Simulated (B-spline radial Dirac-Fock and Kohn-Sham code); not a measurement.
## Scattering functions of Dy¹³⁺

System: the Dy¹³⁺ ion, configuration [Kr] 4d10 4f6 5s1.

Model: relativistic Hartree-Fock (Dirac-Fock) wave functions, averaged over the configuration. Program: a radial B-spline solver. f₀ is the Fourier transform of the spherical electron density, S the Waller-Hartree incoherent function, and s = sin θ/λ.

```
s (Å⁻¹)      f₀       S
      0  53.000   0.000
   0.05  52.778   0.210
   0.06  52.681   0.301
   0.07  52.567   0.407
   0.09  52.287   0.665
   0.11  51.942   0.978
   0.14  51.308   1.540
   0.17  50.542   2.196
   0.22  49.008   3.443
   0.27  47.210   4.809
   0.33  44.799   6.512
   0.41  41.348   8.782
   0.51  36.986  11.526
   0.63  32.118  14.621
   0.78  27.021  18.136
   0.96  22.492  21.870
   1.19  18.745  26.058
   1.47  15.952  30.294
   1.82  13.384  34.244
   2.25  10.557  37.659
   2.79   7.762  40.740
   3.45   5.820  43.478
   4.27   4.708  45.906
```

f₀ starts at the number of electrons, 53, and has fallen to half at s ≈ 0.80 Å⁻¹. The sum of ⟨r²⟩ over the electrons is 12.10 bohr².

Values without a named source are computed, but for edge energies of neutral atoms, which are taken from tables.
